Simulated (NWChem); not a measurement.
```json
[
 {"": "A", "SMILES": "OCC[SiH2]F", "formula": "C2H7FOSi", "geometry optimised at": "PBE0/def2-SVP"},
 {"": "B", "SMILES": "FC(Cl)(F)C", "formula": "C2H3ClF2", "geometry optimised at": "PBE-D3(BJ)/def2-SVP"},
 {"": "C", "SMILES": "FC(F)C(F)F", "formula": "C2H2F4", "geometry optimised at": "PBE0/def2-SVP"},
 {"": "D", "SMILES": "C=C(F)C[SiH3]", "formula": "C3H7FSi", "geometry optimised at": "B3LYP/6-31G* (spherical d)"}
]
```

Rank by dipole moment, lowest first, as NWChem gives it at B3LYP/6-31G*. Flexible species stand in one conformer each, which need not be the lowest.

C (0.00 D), D (1.48 D), B (2.16 D), A (2.49 D)
